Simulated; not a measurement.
Correlation energies from several functionals, in hartree. Species: Cr+ [Ar] 3d5; Ti4+ [Ar]; Rb [Kr] 5s1; Ne [Ne]. All-electron calculation, non-relativistic Kohn-Sham, r2SCAN, spin-polarised, spherical densities, point nucleus; meta-GGA in the generalised Kohn-Sham scheme. Program: a radial shooting solver on a logarithmic mesh with Libxc functionals. Every spin shell is full or empty, so the densities are truly spherical. Functionals are evaluated on that one density, not self-consistently.

\begin{tabular}{lrrrr}
functional & Cr+ & Ti4+ & Rb & Ne \\ \hline
PW92 & -1.9225 & -1.5859 & -3.3448 & -0.74144 \\
VWN5 & -1.9322 & -1.5934 & -3.3598 & -0.74502 \\
PZ & -1.9121 & -1.5829 & -3.3428 & -0.73877 \\
Wigner & -1.1114 & -0.95750 & -1.9271 & -0.51522 \\
Chachiyo & -1.8854 & -1.5604 & -3.2971 & -0.72588 \\
PBEsol & -1.1285 & -0.88880 & -2.0558 & -0.40992 \\
AM05 & -1.7627 & -1.4457 & -3.0925 & -0.66658 \\
OP (B88) & -0.97041 & -0.79842 & -1.7201 & -0.37835 \\
TPSS & -0.98223 & -0.77099 & -1.8021 & -0.35193 \\
revTPSS & -1.0000 & -0.78571 & -1.8292 & -0.36276 \\
SCAN & -0.97986 & -0.74850 & -1.7966 & -0.34440 \\
B95 & -1.1519 & -0.93085 & -2.1634 & -0.38887 \\
Tao-Mo & -0.92202 & -0.71263 & -1.7205 & -0.31276 \\
\end{tabular}

Timing: 4 timed runs behind this took 0.17 to 0.32 s of wall time each, on one thread (processor not recorded).
